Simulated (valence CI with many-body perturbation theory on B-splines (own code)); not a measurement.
From CI to CI+MBPT in Cf⁶⁷⁺

Calculated by valence CI with perturbative core correlation (CI+MBPT): three valence electrons over a frozen Dirac-Fock core [Ar] 3d10, a basis of 11 s, 11 p, 9 d, 7 f, 5 g, 2 h, 1 i functions for each j, with the one-electron correlation potential Σ1 (screened to all orders), the two-electron term Σ2, the three-electron term Σ3, Breit, model QED; selected single and double excitations, second order for the rest (own B-spline code, finite nucleus).

No measured spectrum was set against this ion. As an estimate, large intervals hold to a few tenths of a per cent, small ones and those within an open d or f shell to about a per cent.

Each rung adds one term. CI alone is the Dirac-Coulomb CI over the frozen core; QED comes last and gives the full result, which names the levels. Energies are above (4s^2 4p1/2) J=1/2 on the same rung, in eV.

Levels are named by their leading jj configuration (3d3/2^4 stands for four electrons in 3d with j = 3/2), which in mixed levels can hold well under half, so a name can repeat and another be missing. Letters in brackets count levels of one name in rising energy.

| Level | CI alone | + Σ1 | + Σ2 | + Σ3 | + Breit | Full |
| --- | --- | --- | --- | --- | --- | --- |
| (4s 4p1/2^2) J=1/2 | 167.2 | 166.9 | 166.9 | 166.9 | 170.4 | 166.5 |
| (4s^2 4p3/2) J=3/2 | 451.2 | 451.8 | 452.0 | 452.0 | 447.2 | 447.4 |
| (4s 4p1/2 4p3/2) J=3/2 [a] | 596.1 | 596.5 | 597.3 | 597.3 | 596.0 | 592.3 |
| (4s 4p1/2 4p3/2) J=5/2 | 610.0 | 610.4 | 610.8 | 610.8 | 609.2 | 605.6 |
| (4s 4p1/2 4p3/2) J=3/2 [b] | 627.6 | 627.9 | 627.8 | 627.8 | 626.2 | 622.7 |
| (4s 4p1/2 4p3/2) J=1/2 | 630.5 | 630.9 | 630.4 | 630.4 | 629.0 | 625.3 |
| (4s^2 4d3/2) J=3/2 | 706.1 | 706.3 | 705.4 | 705.5 | 700.3 | 699.2 |
| (4s^2 4d5/2) J=5/2 | 793.3 | 793.7 | 793.2 | 793.2 | 786.4 | 785.7 |
| (4p1/2^2 4p3/2) J=3/2 | 793.8 | 793.9 | 793.6 | 793.7 | 795.5 | 788.1 |
| (4s 4p1/2 4d3/2) J=3/2 [a] | 837.4 | 837.3 | 837.9 | 837.9 | 836.1 | 831.4 |
| (4s 4p1/2 4d3/2) J=5/2 | 850.6 | 850.5 | 850.8 | 850.9 | 848.8 | 844.1 |
| (4s 4p1/2 4d3/2) J=1/2 | 870.7 | 870.7 | 870.0 | 870.0 | 868.2 | 863.5 |
| (4s 4p1/2 4d3/2) J=3/2 [b] | 874.7 | 874.6 | 873.9 | 873.9 | 872.1 | 867.3 |
| (4s 4p1/2 4d5/2) J=5/2 [a] | 940.1 | 940.3 | 940.3 | 940.3 | 936.9 | 932.4 |
| (4s 4p1/2 4d5/2) J=7/2 | 950.9 | 951.0 | 950.8 | 950.9 | 947.1 | 942.7 |
| (4s 4p1/2 4d5/2) J=5/2 [b] | 959.6 | 959.8 | 959.4 | 959.4 | 955.9 | 951.4 |
| (4s 4p1/2 4d5/2) J=3/2 | 962.0 | 962.2 | 961.6 | 961.6 | 958.3 | 953.8 |
| (4p1/2^2 4d3/2) J=3/2 | 1029.7 | 1029.4 | 1029.2 | 1029.2 | 1030.8 | 1022.3 |
| (4s^2 4f5/2) J=5/2 | 1049.7 | 1050.1 | 1049.6 | 1049.5 | 1041.9 | 1041.0 |
| (4s 4p3/2^2) J=5/2 | 1054.9 | 1055.9 | 1056.7 | 1056.7 | 1050.4 | 1046.9 |
| (4s^2 4f7/2) J=7/2 | 1079.0 | 1079.5 | 1078.9 | 1078.9 | 1070.3 | 1069.5 |
| (4s 4p3/2^2) J=1/2 | 1080.5 | 1081.5 | 1081.6 | 1081.6 | 1075.5 | 1072.0 |
| (4s 4p3/2^2) J=3/2 | 1085.7 | 1086.7 | 1086.3 | 1086.3 | 1080.1 | 1076.6 |
| (4p1/2^2 4d5/2) J=5/2 | 1130.3 | 1130.3 | 1129.6 | 1129.6 | 1129.5 | 1121.2 |
| (4s 4p1/2 4f5/2) J=5/2 [a] | 1195.3 | 1195.4 | 1195.4 | 1195.4 | 1191.2 | 1186.5 |
| (4s 4p1/2 4f5/2) J=7/2 | 1206.5 | 1206.6 | 1206.3 | 1206.3 | 1201.8 | 1197.1 |
| (4s 4p1/2 4f5/2) J=5/2 [b] | 1213.1 | 1213.2 | 1212.9 | 1212.8 | 1208.6 | 1203.9 |
| (4s 4p1/2 4f5/2) J=3/2 | 1213.8 | 1213.9 | 1213.4 | 1213.4 | 1209.3 | 1204.6 |
| (4s 4p1/2 4f7/2) J=7/2 [a] | 1226.7 | 1227.0 | 1227.0 | 1227.0 | 1221.8 | 1217.2 |
| (4s 4p1/2 4f7/2) J=9/2 | 1238.3 | 1238.6 | 1238.2 | 1238.2 | 1232.7 | 1228.1 |
| (4p1/2 4p3/2^2) J=3/2 | 1238.7 | 1239.5 | 1239.2 | 1239.3 | 1236.4 | 1229.1 |

(1) How does the ionisation energy move along the ladder, and which term matters most?

## Answers

(1) CI alone 5201.8, + Σ1 5204.2, + Σ2 5204.4, + Σ3 5204.3, + Breit 5194.8, + QED 5194.2 eV. The largest step is Breit, -9.5 eV. NIST lists 5190 ± 40 eV (theoretical).

The run behind this took 1.7 min on one thread of Arm Neoverse V2. The host was shared, so the time is rough.
